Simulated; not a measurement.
Computed with an electronic-structure code on PBE0-D4/def2-TZVP structures; ΔE is electronic, products minus reactants. CCSD(T)/CBS adds triple-zeta CCSD(T) − MP2 to the extrapolated MP2 energy (def2 sets, frozen cores). Functionals use def2-TZVPP. Each species was taken in one conformer, which may not be the lowest.

Reaction (formal exchange of groups at a B–O bond): `OB(O)CF` + `CCOC(F)F` → `OB(F)CF` + `CCOC(O)F`

Question: Is it downhill or uphill in electronic energy at CCSD(T)/CBS, and by how much? (Estimate.)

Answer: The calculation gave: Downhill: ΔE = -8.1 kcal/mol.

Question: What do these levels give: r2SCAN-D4, B2PLYP, PBE, MP2/def2-TZVPP, HF/def2-QZVPP, CCSD/CBS(def2)? (Best estimate.)

Answer: the program gave: r2SCAN-D4 -7.8, B2PLYP -7.7, PBE -7.4, MP2/def2-TZVPP -8.3, HF/def2-QZVPP -6.7, CCSD/CBS(def2) -7.9 kcal/mol.

Largest T1 diagnostic among the species: 0.012.

In def2-TZVPP, CCSD(T) changes the Hartree–Fock value by −1.4 kcal/mol (the triples alone add −0.2 kcal/mol) and MP2 changes it by −1.5 kcal/mol.

Wall-clock times of runs on species here: PBE0-D4/def2-TZVP vibrational analysis (3 runs), 46 s to 3.2 min each. They ran on 2 to 4 threads of AMD EPYC 9R45 or Arm Neoverse V1 (where recorded). Some shared hosts; development build.
